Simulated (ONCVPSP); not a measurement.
Building the ONCV potential for Ga (Z = 31) (PBE, scalar-relativistic).

Input for ONCVPSP 4.0.1:

```
# ATOM AND REFERENCE CONFIGURATION
# atsym  z   nc   nv     iexc    psfile
  Ga 31.00    6    2        4      upf
#
#   n    l    f
    1    0    2.00
    2    0    2.00
    2    1    6.00
    3    0    2.00
    3    1    6.00
    3    2   10.00
    4    0    2.00
    4    1    0.50
#
# PSEUDOPOTENTIAL AND OPTIMIZATION
# lmax
    2
#
#   l,   rc,      ep,       ncon, nbas, qcut
    0    1.95    0.00    4    8    4.30
    1    2.70    0.00    3    7    2.60
    2    2.45    0.04    4    8    3.40
#
# LOCAL POTENTIAL
# lloc, lpopt,  rc(5),   dvloc0
    4    5    1.25    0.00
#
# VANDERBILT-KLEINMAN-BYLANDER PROJECTORs
# l, nproj, debl
    0    2    3.80
    1    3    1.80
    2    2    2.40
#
# MODEL CORE CHARGE
# icmod, fcfact, rcfact
    3    4.25    1.70
#
# LOG DERIVATIVE ANALYSIS
# epsh1, epsh2, depsh
   -2.00    5.00    0.02
#
# OUTPUT GRID
# rlmax, drl
    6.00    0.01
#
# TEST CONFIGURATIONS
# ncnf
    4
# nvcnf
#   n    l    f
    2
    4    0    2.00
    4    1    1.00
#
    2
    4    0    2.00
    4    1    0.00
#
    2
    4    0    1.00
    4    1    0.00
#
    2
    4    0    1.00
    4    1    1.00
#
```

Command:

```bash
oncvpsp.x < Ga.dat > Ga.out
```

Resulting log (shortened: citation, most of the input echo, consistency checks and plot data are left out):

```
ONCVPSP  (Optimized Norm-Conservinng Vanderbilt PSeudopotential)
scalar-relativistic version 4.0.1

#   n    l    f        energy (Ha)
    1    0    2.00    -3.7608604E+02
    2    0    2.00    -4.6530455E+01
    2    1    6.00    -4.0522482E+01
    3    0    2.00    -5.5845447E+00
    3    1    6.00    -3.7740885E+00
    3    2   10.00    -8.4483076E-01
    4    0    2.00    -4.5671221E-01
    4    1    0.50    -2.0660640E-01

Reference configufation results
  iterations    28
  all-electron total energy (Ha)   -1.94386319D+03

Begin loop to  construct optimized pseudo wave functions
and semi-local pseudopoentials for all angular momenta

   Wellstate for l =  0  n =  6
     eigenvalue =   3.3433
     asymptotic potential =   3.8433
     half-point radius =  3.0816

Calculating optimized projector #   1

 for l=   0

    Fraction of norm inside rc  0.399817
    Optimizing pswf for qcut=   4.30 a_B^-1,  ecut=   9.24 Ha
    Residual kinetic energy error=  1.20D-04 Ha

    Energy error per electron        Cutoff
         Ha          eV             Ha
         0.01000     0.27211        4.96
         0.00100     0.02721        7.25
         0.00010     0.00272        9.77
         0.00001     0.00027       38.71

Calculating optimized projector #   2

 for l=   0

    Fraction of norm inside rc  0.129140
    Optimizing pswf for qcut=   4.30 a_B^-1,  ecut=   9.24 Ha
    Residual kinetic energy error=  5.59D-03 Ha

    Energy error per electron        Cutoff
         Ha          eV             Ha
         0.01000     0.27211        8.80
         0.00100     0.02721       12.76
         0.00010     0.00272       32.17
         0.00001     0.00027       54.65

   Wellstate for l =  1  n =  6
     eigenvalue =   1.5934
     asymptotic potential =   2.0934
     half-point radius =  4.6024

   Wellstate for l =  1  n =  7
     eigenvalue =   3.3934
     asymptotic potential =   3.8934
     half-point radius =  4.3247

Calculating optimized projector #   1

 for l=   1

    Fraction of norm inside rc  0.442115
    Optimizing pswf for qcut=   2.60 a_B^-1,  ecut=   3.38 Ha
    Residual kinetic energy error=  2.70D-05 Ha

    Energy error per electron        Cutoff
         Ha          eV             Ha
         0.01000     0.27211        1.45
         0.00100     0.02721        2.22
         0.00010     0.00272        2.91
         0.00001     0.00027        9.11

Calculating optimized projector #   2

 for l=   1

    Fraction of norm inside rc  0.196623
    Optimizing pswf for qcut=   2.60 a_B^-1,  ecut=   3.38 Ha
    Residual kinetic energy error=  8.33D-03 Ha

    Energy error per electron        Cutoff
         Ha          eV             Ha
         0.01000     0.27211        3.72
         0.00100     0.02721        5.92
         0.00010     0.00272       26.47
         0.00001     0.00027       39.25

Calculating optimized projector #   3

 for l=   1

    Fraction of norm inside rc  0.194703
    Optimizing pswf for qcut=   2.60 a_B^-1,  ecut=   3.38 Ha
    Residual kinetic energy error=  5.95D-01 Ha

    Energy error per electron        Cutoff
         Ha          eV             Ha
         0.01000     0.27211        6.88
         0.00100     0.02721       10.70
         0.00010     0.00272       18.30
         0.00001     0.00027       44.48

   Wellstate for l =  2  n =  4
     eigenvalue =   0.0400
     asymptotic potential =   0.5400
     half-point radius =  9.5853

   Wellstate for l =  2  n =  6
     eigenvalue =   2.4400
     asymptotic potential =   2.9400
     half-point radius =  4.2521

Calculating optimized projector #   1

 for l=   2

    Fraction of norm inside rc  0.052610
    Optimizing pswf for qcut=   3.41 a_B^-1,  ecut=   5.81 Ha
    Residual kinetic energy error=  6.22D-04 Ha

    Energy error per electron        Cutoff
         Ha          eV             Ha
         0.01000     0.27211        1.12
         0.00100     0.02721        4.74
         0.00010     0.00272       30.15
         0.00001     0.00027       39.16

Calculating optimized projector #   2

 for l=   2

    Fraction of norm inside rc  0.187264
    Optimizing pswf for qcut=   3.41 a_B^-1,  ecut=   5.81 Ha
    Residual kinetic energy error=  8.78D-02 Ha

    Energy error per electron        Cutoff
         Ha          eV             Ha
         0.01000     0.27211       39.26
         0.00100     0.02721       50.90
         0.00010     0.00272       64.24
         0.00001     0.00027       95.17

Construct Vanderbilt / Kleinmman-Bylander projectors

B matrix Hermiticity error, ll=   0
   1   2   -2.0862E-04

  Orthonormal projector coefficients  8.2152E+00  8.7287E-01

B matrix Hermiticity error, ll=   1
   1   2   -5.7671E-05
   1   3    6.1037E-05
   2   3    9.9387E-05

  Orthonormal projector coefficients  5.0065E+00  1.4509E+00  3.5755E-01

B matrix Hermiticity error, ll=   2
   1   2   -4.5372E-05

  Orthonormal projector coefficients  7.2900E+00  1.0146E+00

Model core correction analysis
  based on d2Exc/dn_idn_j

d2excae - all-electron derivatives

   -3.551256D-02   -2.959909D-02
   -2.959604D-02   -3.403755D-02

d2excps - pseudofunction derivatives with no core correction

   -4.888337D-02   -3.532429D-02
   -3.532377D-02   -3.737576D-02

rms 2nd derivative error    7.992290E-03

rmatch, rhocmatch    1.7374    0.3932

Teter function model core charge with specified parameters

d2excps - pseudofunction derivatives with core correction

   -2.834183D-02   -2.262780D-02
   -2.262492D-02   -2.606709D-02

rms 2nd derivative error    7.282567E-03

Pseudoatom total energy   -2.105508

Diagnostic tests using Vanderbilt-Kleinman-Bylander pseudopotentials
  1 or more projectors used as specified by nproj input data

   l    rcore       rmatch      e in        delta e   norm test  slope test

   0   1.9581979   2.0176530  -0.4567122  -0.0000016   1.0000192   1.0000381
   0   1.9581979   2.0176530   3.3432878   0.0000672   0.9997606   0.9997606

   1   2.7048771   2.7870030  -0.2066064   0.0000085   1.0000377   1.0002416
   1   2.7048771   2.7870030   1.5933936   0.0001256   1.0000776   1.0000776
   1   2.7048771   2.7870030   3.3933936   0.0000748   1.0002880   1.0002880

   2   2.4579885   2.5326184   0.0400000   0.0000024   1.0000523   1.0000523
   2   2.4579885   2.5326184   2.4400000   0.0000089   1.0001183   1.0001183

 Testing for bound ghosts
   n   l    E NL Schr. Eq   E Basis Diag.   E Cutoff

   1   0       -0.456714       -0.453513     68.02

   2   1       -0.206598       -0.204540     41.19

 Testing for highly-localized positive-energy ghosts
       l    <radius>/rc     E Basis Diag.   E Cutoff

       0        0.204022        3.036646     68.02  WARNING - GHOST(+)

       1        0.894335        6.428926     41.19  WARNING - GHOST(+)

Test configuration 0

   n   l     f        eae           eps        diff
   1   0  2.0000 -376.08603799
   2   0  2.0000  -46.53045542
   2   1  6.0000  -40.52248217
   3   0  2.0000   -5.58454472
   3   1  6.0000   -3.77408849
   3   2 10.0000   -0.84483076
   4   0  2.0000   -0.45671221   -0.45671386   -1.64D-06
   4   1  0.5000   -0.20660640   -0.20659788    8.53D-06

    Total energies and differences
      AE_ref= -1.94386319D+03  AE_tst= -1.94386319D+03  dif=  0.00D+00
      PS_ref= -2.10550750D+00  PS_tst= -2.10550750D+00  dif=  3.11D-15
      PSP excitation error= -3.11D-15

Test configuration 1

   n   l     f        eae           eps        diff
   1   0  2.0000 -375.94425129
   2   0  2.0000  -46.38958798
   2   1  6.0000  -40.38149478
   3   0  2.0000   -5.44352838
   3   1  6.0000   -3.63301169
   3   2 10.0000   -0.70391502
   4   0  2.0000   -0.32885947   -0.32659865    2.26D-03
   4   1  1.0000   -0.09478380   -0.09245552    2.33D-03

    Total energies and differences
      AE_ref= -1.94386319D+03  AE_tst= -1.94393780D+03  dif= -7.46D-02
      PS_ref= -2.10550750D+00  PS_tst= -2.17942141D+00  dif= -7.39D-02
      PSP excitation error= -6.98D-04

Test configuration 2

   n   l     f        eae           eps        diff
   1   0  2.0000 -376.25088414
   2   0  2.0000  -46.69347132
   2   1  6.0000  -40.68571976
   3   0  2.0000   -5.74784119
   3   1  6.0000   -3.93746457
   3   2 10.0000   -1.00775638
   4   0  2.0000   -0.60019325   -0.60511007   -4.92D-03

    Total energies and differences
      AE_ref= -1.94386319D+03  AE_tst= -1.94372876D+03  dif=  1.34D-01
      PS_ref= -2.10550750D+00  PS_tst= -1.96994826D+00  dif=  1.36D-01
      PSP excitation error= -1.13D-03

Test configuration 3

   n   l     f        eae           eps        diff
   1   0  2.0000 -376.70002363
   2   0  2.0000  -47.13262576
   2   1  6.0000  -41.12570041
   3   0  2.0000   -6.19075951
   3   1  6.0000   -4.38038008
   3   2 10.0000   -1.44638641
   4   0  1.0000   -0.95804225   -0.97973058   -2.17D-02

    Total energies and differences
      AE_ref= -1.94386319D+03  AE_tst= -1.94295231D+03  dif=  9.11D-01
      PS_ref= -2.10550750D+00  PS_tst= -1.18060931D+00  dif=  9.25D-01
      PSP excitation error= -1.40D-02

Test configuration 4

   n   l     f        eae           eps        diff
   1   0  2.0000 -376.32065050
   2   0  2.0000  -46.75986497
   2   1  6.0000  -40.75221099
   3   0  2.0000   -5.81717299
   3   1  6.0000   -4.00670842
   3   2 10.0000   -1.07488577
   4   0  1.0000   -0.64029182   -0.64590566   -5.61D-03
   4   1  1.0000   -0.36536893   -0.37002297   -4.65D-03

    Total energies and differences
      AE_ref= -1.94386319D+03  AE_tst= -1.94345782D+03  dif=  4.05D-01
      PS_ref= -2.10550750D+00  PS_tst= -1.69846198D+00  dif=  4.07D-01
      PSP excitation error= -1.68D-03
```

The run took about 3.8 s on one core of a shared server CPU.
